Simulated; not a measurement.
Values are calculated unless marked as measured or tabulated.
Bk II, 96 electrons, occupied as [Rn] 5f9 7s1.

Code: a radial shooting solver on a logarithmic mesh with Libxc functionals. Model: Dirac Kohn-Sham, PBE, spin-unpolarised, spherical densities, finite nucleus; open shells fill j = l - 1/2 first; Fermi nuclear charge, rms radius 5.82 fm (estimated from 0.836 A^(1/3) + 0.57 fm).

Energy parts (eV):
| part | energy |
|---|---|
| total | -876178.24 |
| kinetic | 1104750.37 |
| electron-nucleus | -2290425.41 |
| Hartree | 323881.07 |
| exchange-correlation | -14384.28 |

Orbitals (lengths in bohr, moments of r in powers of bohr):
orbital,occ.,eigenvalue (eV),<r>,<r^2>,small-component weight
1s1/2,2,-131704.7,0.01261,0.0002249,1.44e-01
2s1/2,2,-25109.86,0.05203,0.003282,3.44e-02
2p1/2,2,-24290.27,0.04177,0.002229,3.46e-02
2p3/2,4,-19294.17,0.05270,0.003388,2.86e-02
3s1/2,2,-6448.597,0.1358,0.02127,1.19e-02
3p1/2,2,-6067.163,0.1271,0.01897,1.19e-02
3p3/2,4,-4900.082,0.1467,0.02503,1.01e-02
3d3/2,4,-4294.921,0.1260,0.01865,9.99e-03
3d5/2,6,-4065.568,0.1317,0.02024,9.56e-03
4s1/2,2,-1696.363,0.2937,0.09752,4.41e-03
4p1/2,2,-1520.104,0.2909,0.09651,4.31e-03
4p3/2,4,-1207.771,0.3287,0.1228,3.62e-03
4d3/2,4,-927.5073,0.3234,0.1205,3.41e-03
4d5/2,6,-871.1641,0.3344,0.1286,3.25e-03
4f5/2,6,-502.0312,0.3190,0.1186,2.91e-03
4f7/2,8,-486.7030,0.3243,0.1224,2.84e-03
5s1/2,2,-388.7080,0.6022,0.4056,1.49e-03
5p1/2,2,-317.2834,0.6221,0.4348,1.39e-03
5p3/2,4,-238.8134,0.7024,0.5539,1.14e-03
5d3/2,4,-133.9032,0.7746,0.6816,9.30e-04
5d5/2,6,-122.2308,0.8025,0.7319,8.75e-04
5f5/2,6,-10.5512,1.222,1.874,4.26e-04
5f7/2,3,-9.1033,1.273,2.058,4.01e-04
6s1/2,2,-60.3361,1.334,1.992,3.56e-04
6p1/2,2,-39.4743,1.492,2.510,2.82e-04
6p3/2,4,-27.4090,1.763,3.513,2.00e-04
7s1/2,1,-9.2236,3.638,14.86,4.45e-05

The highest occupied level is 5f7/2 at -9.103 eV. The electron density at the nucleus is 9.453e+06 e/bohr^3. For comparison, the ionisation energy in NIST's Atomic Spectra Database is 11.9 eV (semi-empirical). In exact Kohn-Sham theory the highest level is minus the ionisation energy, but local and semilocal functionals leave it too shallow, through self-interaction and a potential that decays too fast; potentials with the right tail come closer.

Beside tabulated values, note that spin-unpolarised runs miss the spin-polarisation part of the exchange energy of open shells.

Time and hardware: the run behind this took 0.23 s of wall time on one thread (processor not recorded).
